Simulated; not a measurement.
Molecule: InCl (charge 0, triplet). SMILES: [Cl][In]
Geometry: optimised at B3LYP-D3(BJ)/def2-TZVP.

Property: vertical singlet-triplet gap (E(singlet) - E(triplet); the singlet is one closed-shell determinant, which may describe it poorly; each state is the SCF solution reached for its spin), in kcal/mol. Correlated levels leave the core frozen; radicals and triplets are spin-unrestricted; no spin-orbit term is included. The frozen core is the preceding noble-gas configuration, with the filled d and f shells of earlier blocks. Past Kr the def2 sets carry scalar-relativistic core potentials. Basis-set limits of correlation are two-point, X^-3; Hartree-Fock from the larger set. [CCSD(T)-MP2]/basis is that difference in the basis named.

```csv
level,program,vertical singlet-triplet gap (kcal/mol)
HF/def2-SVPD,unnamed code,-60.3
HF/def2-QZVPPD,unnamed code,-59.2
PBE/def2-TZVPD,unnamed code,-81.6
B3LYP/def2-TZVPD,unnamed code,[?]
wB97X-V/def2-TZVPD,unnamed code,-82.3
B2PLYP/def2-TZVPD,unnamed code,-80.2
MP2/def2-QZVPPD,unnamed code,-72.3
"MP2/CBS(def2-TZVPPD,def2-QZVPPD)",unnamed code,-72.8
RI-MP2/def2-QZVPPD,unnamed code,-72.3
SCS-MP2/def2-SVPD,unnamed code,-73.6
SCS-MP2/def2-TZVPPD,unnamed code,-74.4
SCS-MP2/def2-QZVPPD,unnamed code,[?]
CCSD/def2-SVPD,unnamed code,-74.0
CCSD/def2-TZVPPD,unnamed code,-73.8
CCSD/def2-QZVPPD,unnamed code,-74.1
"CCSD/CBS(def2-TZVPPD,def2-QZVPPD)",unnamed code,[?]
CCSD(T)/def2-SVPD,unnamed code,-74.1
CCSD(T)/def2-TZVPPD,unnamed code,-74.0
"RI-MP2/CBS(def2-TZVPPD,def2-QZVPPD)+[CCSD(T)-MP2]/def2-SVPD",unnamed code,-75.8
"RI-MP2/CBS(def2-TZVPPD,def2-QZVPPD)+[CCSD(T)-MP2]/def2-QZVPPD",unnamed code,[?]
"CCSD(T)/CBS(def2-TZVPPD,def2-QZVPPD)",unnamed code,[?]
```

Task: Some entries are withheld; supply them.

Result: 
- B3LYP/def2-TZVPD, vertical singlet-triplet gap (kcal/mol): -83.4
- SCS-MP2/def2-QZVPPD, vertical singlet-triplet gap (kcal/mol): -75.2
- CCSD/CBS(def2-TZVPPD,def2-QZVPPD), vertical singlet-triplet gap (kcal/mol): -74.5
- RI-MP2/CBS(def2-TZVPPD,def2-QZVPPD)+[CCSD(T)-MP2]/def2-QZVPPD, vertical singlet-triplet gap (kcal/mol): -74.9
- CCSD(T)/CBS(def2-TZVPPD,def2-QZVPPD), vertical singlet-triplet gap (kcal/mol): -74.7
